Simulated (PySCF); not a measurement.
A series of substituents X on one scaffold: NC-X. Isolated molecules, 0 K electronic values unless said otherwise. One relaxed conformer stands for each flexible species; it need not be the lowest. Strings in code marks are SMILES.

B3LYP has the VWN-RPA correlation part, as in Gaussian. Delta-SCF ions had no search for a lower state. Excitations are Tamm–Dancoff values on a coarser integration grid. The basis has no diffuse functions, so Rydberg states are missing or too high.

A: X = thioformyl (`N#CC=S`)
B: X = acetyl (`CC(=O)C#N`)
C: X = methylthio (`CSC#N`)
D: X = dimethylamino
E: X = boryl (`N#CB`)
F: X = methoxy

**Question.** Order them by T1 excitation (TDA) (lowest first) at the level B3LYP-D3(BJ)/def2-TZVP in PySCF.

**Answer.** A (1.38 eV), B (3.40 eV), E (4.03 eV), C (4.52 eV), D (5.68 eV), F (6.60 eV)
